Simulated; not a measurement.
Species: Mg4.25+. Configuration: [He] 2s2 2p(up 2.25, down 1.5) (fractional occupations, a model configuration).

All-electron calculation, non-relativistic Kohn-Sham, PBE, spin-polarised, spherical densities, point nucleus. Program: a radial shooting solver on a logarithmic mesh with Libxc functionals.

Energy parts (hartree):
total: -190.79675
kinetic: 190.55399
electron-nucleus: -430.51371
Hartree: 62.82417
exchange-correlation: -13.66120

Orbitals (lengths in bohr, moments of r in powers of bohr):
orbital,occ.,eigenvalue (hartree),<1/r>,<r>
1s up,1,-50.28371,11.59,0.1308
1s down,1,-50.24331,11.60,0.1307
2s up,1,-6.23750,2.271,0.6435
2s down,1,-6.15245,2.259,0.6465
2p up,2.25,-5.09419,2.180,0.5964
2p down,1.5,-5.00089,2.168,0.6007

The highest occupied level is 2p down at -136.08 eV. Spin moment in Bohr magnetons: 0.75. The density falls to 0.001 e/bohr^3 at r = 1.86 bohr. The electron density at the nucleus is 1106 e/bohr^3. Virial ratio -V/T = 2.00127. The spin density at the nucleus is -0.0804 e/bohr^3 (1s -0.5529, 2s 0.4726), a Fermi contact field of -4.21 T.

Timing: the run behind this took 0.1 s (wall time) on one thread (processor not recorded).
